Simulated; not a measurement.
Q: Neutral mendelevium: order these configurations by energy. Calculated with a radial shooting solver on a logarithmic mesh with Libxc functionals: Dirac Kohn-Sham, BLYP, spin-unpolarised, spherical densities, finite nucleus; Fermi nuclear charge, rms radius of each element as measured or else 0.836 A^(1/3) + 0.57 fm. Sub-shells are occupied by j as written (lower j first in brackets). [Rn] 5f(5/2: 6, 7/2: 6) 6d(3/2: 1, 5/2: 0) 7s2; [Rn] 5f(5/2: 6, 7/2: 6) 7s2 7p(1/2: 1, 3/2: 0); [Rn] 5f(5/2: 6, 7/2: 7) 6d(3/2: 1, 5/2: 0) 7s1; [Rn] 5f(5/2: 6, 7/2: 7) 7s1 7p(1/2: 1, 3/2: 0); [Rn] 5f(5/2: 6, 7/2: 7) 7s2.

A: From the lowest, in eV above it: [Rn] 5f(5/2: 6, 7/2: 7) 7s2 0.000; [Rn] 5f(5/2: 6, 7/2: 7) 7s1 7p(1/2: 1, 3/2: 0) 2.935; [Rn] 5f(5/2: 6, 7/2: 7) 6d(3/2: 1, 5/2: 0) 7s1 3.476; [Rn] 5f(5/2: 6, 7/2: 6) 6d(3/2: 1, 5/2: 0) 7s2 5.210; [Rn] 5f(5/2: 6, 7/2: 6) 7s2 7p(1/2: 1, 3/2: 0) 5.675.

Time and hardware: 5 timed runs behind this took 0.24 to 3.9 s of wall time each (median 0.25 s), on one thread (processor not recorded).
